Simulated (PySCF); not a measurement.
Geometry:
```
atom   x (Å)   y (Å)   z (Å)
 Ni1  -0.011  -0.006  -0.611
  P2   0.021  -0.013   1.590
  H3   0.647   1.043   2.308
  H4   0.643  -1.072   2.306
  H5  -1.188  -0.010   2.339
  C6   1.696  -0.015  -1.146
  O7   2.780  -0.023  -1.505
  C8  -0.849   1.489  -1.130
  O9  -1.371   2.439  -1.486
 C10  -0.868  -1.487  -1.136
 O11  -1.401  -2.430  -1.499
```

Geometry: PBE0-D3(BJ)/def2-SVP; GIAO absolute shieldings from PySCF, gas phase, non-relativistic, averaged over equivalent atoms.

At B3LYP/pcSseg-1 (pcSseg-2 on Ni) (214 basis functions, 49 s wall time on 1 thread of an Arm Neoverse V2, shared host):
```
    atoms  σ (ppm)
      Ni1  -1677.9
       P2    489.9
 H3/H4/H5    27.94
C6/C8/C10    -28.5
O7/O9/O11    -74.6
```

Question: Predict the values at PBE0/pcSseg-1 (pcSseg-2 on Ni) on the same geometry.

Answer: 
```csv
atoms,σ at PBE0/pcSseg-1 (pcSseg-2 on Ni),change
Ni1,-1688.0,-10.1
P2,512.6,+22.7
H3/H4/H5,27.76,-0.18
C6/C8/C10,-24.4,+4.1
O7/O9/O11,-73.8,+0.8
```

The largest change is at P2 (phosphorus bonded to Ni, 3 H). Cost: 214 basis functions, 62 s wall time on 1 thread of an Arm Neoverse V2, shared host.
